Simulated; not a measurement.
The numbers below are computed, except where a source is named.
All-electron atom: Md+ in [Rn] 5f14 (not the ground configuration). Level of theory: scalar-relativistic Kohn-Sham, SCAN, spin-polarised, spherical densities, finite nucleus; meta-GGA in the generalised Kohn-Sham scheme; Fermi nuclear charge, rms radius 5.89 fm (estimated from 0.836 A^(1/3) + 0.57 fm) (a radial shooting solver on a logarithmic mesh with Libxc functionals).

Local quantities along the radius. ELF = 1/(1 + alpha^2) is the electron localisation function; alpha = (tau - tau_W)/tau_unif compares the Pauli kinetic energy density with that of the uniform gas (summed over spins). tau is taken from the large components.

```
   r/bohr * ELF (the largest magnitude, 1, reaches the edge; | marks zero)
0.0009413 |                                                      *
 0.001296 |                                                      *
 0.001785 |                                                      *
 0.002458 |                                                      *
 0.003385 |                                                      *
 0.004662 |                                                     *
  0.00642 |                                                    *
 0.008842 |                                             *
  0.01218 |                           *
  0.01677 |                 *
  0.02309 |                           *
   0.0318 |                                       *
  0.04379 |                                    *
  0.06031 |                   *
  0.08239 |                          *
   0.1135 |                                     *
   0.1563 |                    *
   0.2152 |                           *
   0.2963 |                                      *
   0.4081 |                 *
    0.562 |                             *
   0.7739 |                               *
    1.066 |                       *
    1.468 |                           *
    2.021 |                     *
    2.784 |    *
    3.833 *
    5.279 *
     7.27 *
```

On this mesh the ELF has minima near r = 0.017, 0.071, 0.18, 0.41, 1.1 bohr, which separate the shells, and maxima near 0.037 (0.75), 0.11 (0.70), 0.30 (0.70), 0.66 (0.65), 1.5 (0.51).

Self-consistent cycle (total energy in hartree, residual of the potential): 1: -35593.74696, 2e+01; 2: -35611.03436, 9e+00; 3: -35613.25141, 2e+00; 4: -35612.88836, 1e+00; 5: -35613.37681, 2e-01; 6: -35613.44869, 3e-02; 7: -35613.45044, 5e-03; 8: -35613.45137, 2e-03; 9: -35613.45129, 1e-04; 10: -35613.45128, 1e-04; 11: -35613.45128, 8e-05; 12: -35613.45128, 6e-06.

Timing: the run behind this took 0.39 s (wall time) on one thread (processor not recorded).
